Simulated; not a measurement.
All-electron atom: Lr L in [Kr] 4d10 4f8. All-electron calculation, scalar-relativistic Kohn-Sham, PBE, spin-polarised, spherical densities, finite nucleus; open shells are filled with parallel spins first (spin-orbit coupling, left out, can overturn this in heavy ions); Fermi nuclear charge, rms radius 5.95 fm (estimated from 0.836 A^(1/3) + 0.57 fm). Program: a radial shooting solver on a logarithmic mesh with Libxc functionals.

Radial electron density D(r) = 4 pi r^2 rho(r):

```
   r/bohr * D(r) (the largest magnitude, 209, reaches the edge; | marks zero)
 0.000489 |    *
0.0006217 |     *
0.0007903 |       *
 0.001005 |          *
 0.001277 |             *
 0.001624 |                 *
 0.002048 |                     *
 0.002603 |                          *
 0.003309 |                               *
 0.004207 |                                    *
 0.005348 |                                       *
 0.006798 |                                        *
 0.008642 |                                       *
  0.01099 |                                    *
  0.01397 |                                  *
  0.01775 |                                    *
  0.02239 |                                          *
  0.02846 |                                                  *
  0.03618 |                                                      *
    0.046 |                                                  *
  0.05848 |                                           *
  0.07434 |                                             *
   0.0945 |                                                   *
   0.1201 |                                                *
   0.1527 |                                  *
   0.1942 |                             *
   0.2468 |                                *
   0.3113 |                         *
   0.3957 |          *
    0.503 | *
   0.6395 *
   0.8129 *
```

D(r) has 4 maxima, at r = 0.00669, 0.0359, 0.101, 0.247 bohr, and minima at 0.0143, 0.0639, 0.185 bohr, inside which lie 1.80, 10.75, 30.28 electrons.

Run time: the calculation behind this took 0.23 s of wall time on one thread (processor not recorded).
